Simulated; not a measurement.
Results at the PBE0-D4/def2-TZVP geometry: HOMO energy (PBE0/def2-TZVPP) -7.99 eV; HOMO energy (PBE/def2-TZVPP) -6.62 eV; HOMO–LUMO gap (PBE0/def2-TZVPP) 6.73 eV.

Each molecule was computed in one conformer, which needn't be the lowest.

(1) Which molecule gave them?
A. `CB1C=C(F)[SiH2]1`
B. `CB[Se][AlH][SH]`
C. `[F][AlH][CH](F)[SiH3]`
D. `[CH3][Al]([F])[SiH2]F`

## Answers

(1) C. The others give `CB[Se][AlH][SH]`: -7.48, -6.29, 5.77; `[CH3][Al]([F])[SiH2]F`: -7.62, -6.44, 6.06; `CB1C=C(F)[SiH2]1`: -7.52, -6.32, 5.95.

Wall-clock times of runs on species here: PBE0-D4/def2-TZVP relaxation (4 runs), 18 to 72 s each. They ran on 4 threads of Arm Neoverse V1 or Intel Xeon Platinum 8488C. Shared hosts; development build.
